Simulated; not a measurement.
Problem. Method: scalar-relativistic Kohn-Sham, PBE, spin-polarised, spherical densities, finite nucleus; open shells are filled with parallel spins first (spin-orbit coupling, left out, can overturn this in heavy ions); Fermi nuclear charge, rms radius of each element as measured or else 0.836 A^(1/3) + 0.57 fm; computed with a radial shooting solver on a logarithmic mesh with Libxc functionals. Response by self-consistent Sternheimer equations with the Hartree and adiabatic LDA kernel, the relativistic mass of each level held fixed and spin-orbit coupling left out. For heavy and open-shell atoms this level of theory can miss by tens of per cent. Estimate the static dipole polarisabilities of Tc ([Kr] 4d5 5s2) and Lr ([Rn] 5f14 7s2 7p1) and the C6 coefficients of the three pairs.

Solution. alpha = 80.84 and 158.4 bohr^3; C6 = 916.4 (Tc-Tc), 1485 (Tc-Lr), 2471 (Lr-Lr) hartree bohr^6.

Cost: of two timed runs behind this, the shorter needed 2.1 s of wall time and the longer 4.5 s, on one thread (processor not recorded).
